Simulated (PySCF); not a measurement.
# Finite-field polarisability of Ge²⁺ (germanium, charge +2)

[Ar] 3d10 4s2, closed-shell 1S. All numbers are calculated (PySCF 2.14, the spin-free X2C one-electron Hamiltonian (Gaussian nucleus), in aug-cc-pVQZ-DK (8s7p5d3f2g, 93 functions)). Frozen: [Ar] 3d10. Energy changes in a uniform field (μhartree):

```tsv
axis	F (au)	HF	MP2	CCSD	CCSD(T)
x	0.0041	-100.583	-98.094	-96.261	-96.261
x	0.0082	-402.355	-392.405	-385.076	-385.076
```

Question: Derive α along x at CCSD(T) from the two fields.

Answer: With ΔE = −αF²/2 − γF⁴/24, α = −(16 ΔE(F) − ΔE(2F))/(6F²) = 11.45 bohr³.

Question: And the mean polarisability at each level?

Answer: HF 11.97, MP2 11.67, CCSD 11.45, CCSD(T) 11.45 bohr³.
